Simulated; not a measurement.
Results of a calculation; reference values are marked as such.
The uranium ion U4+, 88 electrons, occupied as [Xe] 4f14 5d10 5f3 6s1 6p6 (not the ground configuration). Level of theory: scalar-relativistic Kohn-Sham, TASK exchange with Perdew-Wang LDA correlation, spin-polarised, spherical densities, finite nucleus; open shells are filled with parallel spins first (spin-orbit coupling, left out, can overturn this in heavy ions); meta-GGA in the generalised Kohn-Sham scheme; Fermi nuclear charge, rms radius 5.8571 fm (a radial shooting solver on a logarithmic mesh with Libxc functionals).

Unscreened Slater integrals over Kohn-Sham orbitals (cm^-1). They are taken over the spin-up orbitals.

integral,value
"F0(5f,5f)",151690
"F2(5f,5f)",76300
"F4(5f,5f)",49880
"F6(5f,5f)",36606
"F0(5f,6p)",127510
"F2(5f,6p)",59448
"G2(5f,6p)",40892
"G4(5f,6p)",30366
"F0(5f,6s)",141890
"G3(5f,6s)",47086
"F0(5f,5d)",177220
"F2(5f,5d)",83511
"F4(5f,5d)",53456
"G1(5f,5d)",98428
"G3(5f,5d)",60616
"G5(5f,5d)",43173
"F0(6p,6p)",115430
"F2(6p,6p)",63532
"F0(6p,6s)",123970
"G1(6p,6s)",78911
"F0(6p,5d)",139410
"F2(6p,5d)",48463
"G1(6p,5d)",14969
"G3(6p,5d)",14318
"F0(6s,6s)",135970
"F0(6s,5d)",159490
"G2(6s,5d)",28233
"F0(5d,5d)",222760
"F2(5d,5d)",117870
"F4(5d,5d)",80187

Derived for the open shells (J is the average intra-shell exchange parameter used in DFT+U). 5f: F4/F2 = 0.654, F6/F2 = 0.480, J = (286 F2 + 195 F4 + 250 F6)/6435 = 6325 cm^-1.

Cost: the calculation behind this took 0.31 s on one thread (processor not recorded).
